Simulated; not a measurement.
Reactions of C$_{2}$H$_{10}$OSi$_{2}$ (`CC[SiH2]O[SiH3]`).

Computed with an electronic-structure code on PBE0-D4/def2-TZVP structures; ΔE is electronic, products minus reactants. CBS: MP2 limit from def2 TZ/QZ plus the TZ coupled-cluster correction, frozen cores. This one scheme is used for every species. Functionals use def2-TZVPP. B3LYP here is the variant with VWN-RPA as its local correlation; programs differ in this. Triplets are unrestricted, without spin–orbit coupling. Elements past krypton have def2 core potentials. For As, Br, Cd outer-core shells are correlated without core-valence functions, which leaves a few kJ/mol of doubt a bond. Scalar relativity is left out up to krypton. Each species was taken in one conformer, which may not be the lowest.

```json
{"reaction": "`CC[SiH2]O[SiH3]` + `C=C[Si](N)(O)Cl` → `C=C[Si](N)(Cl)O[SiH3]` + `CC[SiH2]O`", "B3LYP-D4 (eV)": "-0.02", "PBE0-D4 (eV)": "-0.01", "CCSD/CBS(def2) (eV)": "-0.02", "HF/CBS(def2) (eV)": "-0.01"}
{"reaction": "`CC[SiH2]O[SiH3]` + HBr → `[SiH3]O[SiH2]Br` + `CC`", "B3LYP-D4 (eV)": "-1.11", "PBE0-D4 (eV)": "-1.11", "CCSD/CBS(def2) (eV)": "-1.15", "HF/CBS(def2) (eV)": "-1.26"}
{"reaction": "`CC[SiH2]O[SiH3]` + `[OH][Cd][Cl]` → `[SiH3][O][Cd][Cl]` + `CC[SiH2]O`", "B3LYP-D4 (eV)": "0.04", "PBE0-D4 (eV)": "0.01", "CCSD/CBS(def2) (eV)": "0.01", "HF/CBS(def2) (eV)": "-0.05"}
{"reaction": "`CC[SiH2]O[SiH3]` + `NCBO` → `COBCN` + `C[SiH2]O[SiH3]`", "B3LYP-D4 (eV)": "0.52", "PBE0-D4 (eV)": "0.59", "CCSD/CBS(def2) (eV)": "0.56", "HF/CBS(def2) (eV)": "0.33"}
{"reaction": "`CC[SiH2]O[SiH3]` + H₂ → `CC[SiH3]` + `O[SiH3]`", "B3LYP-D4 (eV)": "0.98", "PBE0-D4 (eV)": "0.88", "CCSD/CBS(def2) (eV)": "0.95", "HF/CBS(def2) (eV)": "0.92"}
{"reaction": "`CC[SiH2]O[SiH3]` → `C[SiH2]O[SiH3]` + `[CH2]` (triplet)", "B3LYP-D4 (eV)": "4.32", "PBE0-D4 (eV)": "4.37", "CCSD/CBS(def2) (eV)": "4.28", "HF/CBS(def2) (eV)": "2.84"}
{"reaction": "`CC[SiH2]O[SiH3]` + `[AsH3]` → `[SiH3][AsH2]` + `CC[SiH2]O`", "B3LYP-D4 (eV)": "0.83", "PBE0-D4 (eV)": "0.66", "CCSD/CBS(def2) (eV)": "0.82", "HF/CBS(def2) (eV)": "1.05"}
{"reaction": "`CC[SiH2]O[SiH3]` → `O[SiH2]CC[SiH3]`", "B3LYP-D4 (eV)": "1.22", "PBE0-D4 (eV)": "1.09", "CCSD/CBS(def2) (eV)": "1.24", "HF/CBS(def2) (eV)": "1.52"}
{"reaction": "`CC[SiH2]O[SiH3]` → `C[SiH](C)O[SiH3]`", "B3LYP-D4 (eV)": "-0.63", "PBE0-D4 (eV)": "-0.64", "CCSD/CBS(def2) (eV)": "-0.63", "HF/CBS(def2) (eV)": "-0.59"}
{"reaction": "`CC[SiH2]O[SiH3]` → `[SiH3]O[SiH3]` + `C=C`", "B3LYP-D4 (eV)": "1.45", "PBE0-D4 (eV)": "1.71", "CCSD/CBS(def2) (eV)": "1.49", "HF/CBS(def2) (eV)": "1.15"}
```

Question: Give the CCSD(T)/CBS values in the same order. (An estimate is asked.)

Answer: The calculation gave: -0.02, -1.13, 0.01, 0.59, 0.97, 4.39, 0.79, 1.20, -0.63, 1.50 eV.

Largest T1 diagnostic: 0.015, for `[OH][Cd][Cl]`.

Wall-clock times of runs on species here (2 to 15 atoms): PBE0-D4/def2-TZVPP single point (22 runs), 0.05 to 7 s each on 2 to 4 threads, plus one NVIDIA H100 GPU for 5 of the runs; B3LYP-D4/def2-TZVPP single point (22 runs), 0.1 to 11 s each on 2 to 4 threads, plus one NVIDIA H100 GPU for 5 of the runs; CCSD(T)/def2-TZVPP single point (22 runs), 0.1 s to 3.5 min each on 2 to 4 threads, plus one NVIDIA H100 GPU for 8 of the runs; PBE0-D4/def2-TZVP relaxation (22 runs), 0.15 s to 2.7 min each on 2 to 4 threads, plus one NVIDIA H100 GPU for 6 of the runs; PBE0-D4/def2-TZVP vibrational analysis (16 runs), 0.15 s to 6.1 min each on 2 to 4 threads, plus one NVIDIA H100 GPU for 2 of the runs. They ran on various AMD EPYC, Arm Neoverse and Intel Xeon processors (where recorded). Some hosts and some GPUs were shared, so the times are rough. The program was a development build.
